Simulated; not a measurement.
Relaxation of [AlBr2]+ (intended: SMILES [Br][Al+][Br]; bond Al1-Br3 stretched by 0.9 A). Method: PBE0/def2-TZVP, restricted.

Input:
```yaml
crystal:
  periodic: [false, false, false]
  atoms:
    - { symbol: Al, position_ang: [-0.0132, 0.2401, -0.181] }
    - { symbol: Br, position_ang: [-0.1688, 1.9779, -1.5327] }
    - { symbol: Br, position_ang: [0.1821, -2.2181, 1.7136] }
basis:
  gaussian: { orbitals: def2-TZVP }
hamiltonian:
  xc: pbe0
total_charge: 1
magnetization:
  spin_polarized: false
relax:
  f_tol: 0.004
  max_steps: 150
  escape_saddle: false
```

Output:

```
[...]
integrals: 0.06 GiB planned
1105 factors; their error is unknown
mean field: 0.59 GiB planned
mean field evaluation 1: about -146656.1060 eV, gradient 3.6e1 eV
mean field evaluation 2: about -146533.5001 eV, gradient 1.4e2 eV
mean field evaluation 4: about -146660.7436 eV, gradient 1.8e1 eV
mean field evaluation 8: about -146661.7946 eV, gradient 2.0e-1 eV
mean field evaluation 16: about -146662.6806 eV, gradient 3.1e-4 eV
mean field -146662.68062391 eV, -5389.7541013932 hartree, gradient 7.7e-5 eV, S^2 0.000000; 0 other end points of the search recorded, 0 dependent functions left out
the calculation of the forces begins
reference -146662.68065019 eV, -5389.7541023591 hartree; 41, 41 occupied and 92, 92 virtual orbitals, 1105 factors
relax step   1: F+E_penalty+E_count = -146662.68062391 eV  Δ(F+E_penalty+E_count) = +0.000e0 eV  max|allowed force component| = 2.308e0 eV/Å  Δτ_max = 0.0000 Å  (32 SCF iters, accepted)
these checks for a lower state are left out or cut short: starts, cluster_reference, orbital_swaps, neighbouring_geometries, increment
integrals: 0.06 GiB planned
1105 factors; their error is unknown
mean field: 0.60 GiB planned
mean field -146663.60795286 eV, -5389.7881801037 hartree, gradient 1.8e-5 eV, S^2 0.000000; 0 other end points of the search recorded, 0 dependent functions left out
the calculation of the forces begins
reference -146663.60797874 eV, -5389.7881810545 hartree; 41, 41 occupied and 92, 92 virtual orbitals, 1105 factors
relax step   2: F+E_penalty+E_count = -146663.60795286 eV  Δ(F+E_penalty+E_count) = -9.273e-1 eV  max|allowed force component| = 2.742e0 eV/Å  Δτ_max = 0.1950 Å  (33 SCF iters, accepted)
these checks for a lower state are left out or cut short: starts, cluster_reference, orbital_swaps, neighbouring_geometries, increment
integrals: 0.06 GiB planned
1105 factors; their error is unknown
mean field: 0.60 GiB planned
mean field evaluation 32: about -146664.6658 eV, gradient 1.4e-4 eV
mean field -146664.66581383 eV, -5389.8270557772 hartree, gradient 1.9e-5 eV, S^2 0.000000; 0 other end points of the search recorded, 0 dependent functions left out
the calculation of the forces begins
reference -146664.66583929 eV, -5389.8270567128 hartree; 41, 41 occupied and 92, 92 virtual orbitals, 1105 factors
relax step   3: F+E_penalty+E_count = -146664.66581383 eV  Δ(F+E_penalty+E_count) = -1.058e0 eV  max|allowed force component| = 2.678e0 eV/Å  Δτ_max = 0.1954 Å  (37 SCF iters, accepted)
these checks for a lower state are left out or cut short: starts, cluster_reference, orbital_swaps, neighbouring_geometries, increment
integrals: 0.06 GiB planned
1105 factors; their error is unknown
mean field: 0.61 GiB planned
mean field -146665.40810426 eV, -5389.8543344474 hartree, gradient 1.8e-5 eV, S^2 0.000000; 0 other end points of the search recorded, 0 dependent functions left out
the calculation of the forces begins
reference -146665.40812937 eV, -5389.8543353703 hartree; 41, 41 occupied and 92, 92 virtual orbitals, 1105 factors
relax step   4: F+E_penalty+E_count = -146665.40810426 eV  Δ(F+E_penalty+E_count) = -7.423e-1 eV  max|allowed force component| = 1.078e0 eV/Å  Δτ_max = 0.1901 Å  (36 SCF iters, accepted)
these checks for a lower state are left out or cut short: starts, cluster_reference, orbital_swaps, neighbouring_geometries, increment
integrals: 0.06 GiB planned
1105 factors; their error is unknown
mean field: 0.61 GiB planned
mean field -146665.48583801 eV, -5389.8571911099 hartree, gradient 1.8e-5 eV, S^2 0.000000; 0 other end points of the search recorded, 0 dependent functions left out
the calculation of the forces begins
reference -146665.48586305 eV, -5389.8571920301 hartree; 41, 41 occupied and 92, 92 virtual orbitals, 1105 factors
relax step   5: F+E_penalty+E_count = -146665.48583801 eV  Δ(F+E_penalty+E_count) = -7.773e-2 eV  max|allowed force component| = 6.320e-1 eV/Å  Δτ_max = 0.0371 Å  (30 SCF iters, accepted)
these checks for a lower state are left out or cut short: starts, cluster_reference, orbital_swaps, neighbouring_geometries, increment
integrals: 0.06 GiB planned
1105 factors; their error is unknown
mean field: 0.61 GiB planned
mean field -146665.52144255 eV, -5389.8584995526 hartree, gradient 1.8e-5 eV, S^2 0.000000; 0 other end points of the search recorded, 0 dependent functions left out
the calculation of the forces begins
reference -146665.52146751 eV, -5389.8585004700 hartree; 41, 41 occupied and 92, 92 virtual orbitals, 1105 factors
relax step   6: F+E_penalty+E_count = -146665.52144255 eV  Δ(F+E_penalty+E_count) = -3.560e-2 eV  max|allowed force component| = 8.054e-2 eV/Å  Δτ_max = 0.0400 Å  (30 SCF iters, accepted)
these checks for a lower state are left out or cut short: starts, cluster_reference, orbital_swaps, neighbouring_geometries, increment
integrals: 0.06 GiB planned
1105 factors; their error is unknown
mean field: 0.62 GiB planned
mean field evaluation 64: about -146665.5217 eV, gradient 5.4e-1 eV
mean field -146665.52190877 eV, -5389.8585166859 hartree, gradient 1.7e-5 eV, S^2 0.000000; 0 other end points of the search recorded, 0 dependent functions left out
the calculation of the forces begins
reference -146665.52193372 eV, -5389.8585176029 hartree; 41, 41 occupied and 92, 92 virtual orbitals, 1105 factors
relax step   7: F+E_penalty+E_count = -146665.52190877 eV  Δ(F+E_penalty+E_count) = -4.662e-4 eV  max|allowed force component| = 2.245e-3 eV/Å  Δτ_max = 0.0050 Å  (31 SCF iters, accepted)
integrals: 0.06 GiB planned
1105 factors; their error is unknown
mean field: 0.62 GiB planned
mean field -146665.52190877 eV, -5389.8585166859 hartree, gradient 1.7e-5 eV, S^2 0.000000; 1 other end points of the search recorded, 0 dependent functions left out
the calculation of the forces begins
reference -146665.52193372 eV, -5389.8585176029 hartree; 41, 41 occupied and 92, 92 virtual orbitals, 1105 factors
Total energy: -146665.52193372 eV, -5389.8585176029 hartree
Atom 0 at     0.000695     0.000239     0.000238 Å, force    -0.001085    -0.000688    -0.000271 eV/Å
Atom 1 at    -0.142341     1.695504    -1.312221 Å, force     0.000702    -0.001557     0.001606 eV/Å
Atom 2 at     0.141746    -1.695843     1.311883 Å, force     0.000383     0.002245    -0.001335 eV/Å
Dipole moment:     0.000861     0.000360     0.000348 e Å
```

Vibrations at the relaxed geometry, end of the output:

```
reference -146665.52193346 eV, -5389.8585175932 hartree; 41, 41 occupied and 92, 92 virtual orbitals, 1105 factors
these checks for a lower state are left out or cut short: stability, starts, cluster_reference, orbital_swaps, neighbouring_geometries, increment
integrals: 0.06 GiB planned
1105 factors; their error is unknown
mean field: 0.61 GiB planned
mean field -146665.52190695 eV, -5389.8585166190 hartree, gradient 1.8e-6 eV, S^2 0.000000; 0 other end points of the search recorded, 0 dependent functions left out
the calculation of the forces begins
reference -146665.52193190 eV, -5389.8585175361 hartree; 41, 41 occupied and 92, 92 virtual orbitals, 1105 factors
Total energy: -146665.52193372 eV, -5389.8585176029 hartree
Atom 0 at     0.000695     0.000239     0.000238 Å, force    -0.001085    -0.000689    -0.000271 eV/Å
Atom 1 at    -0.142341     1.695505    -1.312221 Å, force     0.000702    -0.001556     0.001606 eV/Å
Atom 2 at     0.141746    -1.695843     1.311883 Å, force     0.000383     0.002245    -0.001335 eV/Å
Dipole moment:     0.000860     0.000361     0.000347 e Å
Vibrations: 114.48 114.48 257.72 672.71 cm⁻¹, zero-point energy 0.071873 eV
```

Outcome: the intended bonds are there; minimum. Bonds are judged by distance (1.2 times the sum of covalent radii, 1.32 for bridging hydrogen, 1.5 where pieces are held stiffly; atoms across a flat four-ring of two O, N, S or halogen bridges, and doubly bridged s-block atoms, are not joined).
